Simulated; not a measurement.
The numbers below are computed, except where a source is named.
Am XXI, 75 electrons, occupied as [Xe] 4f14 5d7. Code: a radial shooting solver on a logarithmic mesh with Libxc functionals. Model: scalar-relativistic Kohn-Sham, exchange-only LDA, spin-polarised, spherical densities, point nucleus; open shells are filled with parallel spins first (spin-orbit coupling, left out, can overturn this in heavy ions).

Unscreened Slater integrals over Kohn-Sham orbitals (eV). They are taken over the spin-up orbitals.

F0(5d,5d): 32.492
F2(5d,5d): 17.335
F4(5d,5d): 11.961
F0(5d,5p): 34.088
F2(5d,5p): 18.058
G1(5d,5p): 22.676
G3(5d,5p): 14.435
F0(5d,5s): 35.463
G2(5d,5s): 16.225
F0(5p,5p): 36.048
F2(5p,5p): 19.481
F0(5p,5s): 37.786
G1(5p,5s): 25.015
F0(5s,5s): 39.945

Derived for the open shells (J is the average intra-shell exchange parameter used in DFT+U). 5d: Racah B = F2/49 - 5 F4/441 = 0.2182 eV, C = 35 F4/441 = 0.9493 eV, C/B = 4.35, F4/F2 = 0.690, J = (F2 + F4)/14 = 2.093 eV.

Timing: the run behind this needed 0.3 s of wall time on one thread (processor not recorded).
